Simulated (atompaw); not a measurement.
## Scattering properties, PAW (atompaw) potential for V (Z = 23)

vanadium, PAW, made with atompaw 4.2.0.5 (PBE, non-relativistic). Core [Ne], reference 3s2 3p6 3d3 4s0 4p0 (charge +2). Waves: 3s (bound); 4s (bound, empty); 3p (bound); 4p (bound, empty); 3d (bound); 3d channel at -1.05 Ry. Local part: ultrasoft scheme with l = 3 at 0 Ry, radius 1.50 bohr. Core correction: smooth core density matched at 1.35 bohr. Augmentation charge: besselshape compensation charge, radius 2.10 bohr; PAW radius 2.15 bohr; waves and projectors: bloechl.

The phase is arctan(r·u′/u) with u = r·R(r), unwrapped; energies in Ry, scanned from -8 to 5 Ry. A pole is an energy at which the radial function vanishes at the test radius. The pseudo phase is shifted by a multiple of π to meet the all-electron one at the reference energy, and phase errors are pseudo minus all-electron; the curves can meet again beyond the range given. Levels narrower than the energy grid can be missing from the lists of poles.

```
channel  radius (bohr)  reference energy (Ry)  poles, all-electron  poles, pseudo  unbroken range about the reference energy with phases within 0.05 rad  phase error 1 Ry above the reference energy (rad)
      s           2.15                  -1.30          -6.19, 3.46    -6.19, 3.04                                                              below 4.2                                             -0.007
      p           2.15                  -0.95          -4.26, 4.52    -4.26, 4.48                                                        the whole range                                             -0.001
      d           2.15                  -1.58                -1.12          -1.12                                                              below 1.7                                             +0.000
```

Phases in the s channel:

```tsv
E (Ry)	all-electron	pseudo
-8.00	1.358	1.357
-7.52	1.339	1.338
-7.04	1.302	1.302
-6.56	1.119	1.117
-6.08	-1.656	-1.657
-5.60	-1.755	-1.756
-5.12	-1.792	-1.793
-4.64	-1.821	-1.822
-4.16	-1.851	-1.852
-3.68	-1.887	-1.888
-3.20	-1.932	-1.933
-2.72	-1.994	-1.995
-2.24	-2.088	-2.088
-1.76	-2.243	-2.243
-1.28	-2.532	-2.532
-0.80	-3.084	-3.086
-0.32	-3.748	-3.755
0.16	-4.155	-4.164
0.64	-4.364	-4.375
1.12	-4.483	-4.495
1.60	-4.560	-4.573
2.08	-4.614	-4.630
2.56	-4.654	-4.674
3.04	-4.688	-4.712
3.52	-4.716	-4.747
4.00	-4.741	-4.783
4.48	-4.764	-4.823
4.96	-4.788	-4.873
```

The atompaw run behind this took 0.65 s of wall time on one thread (processor not recorded).
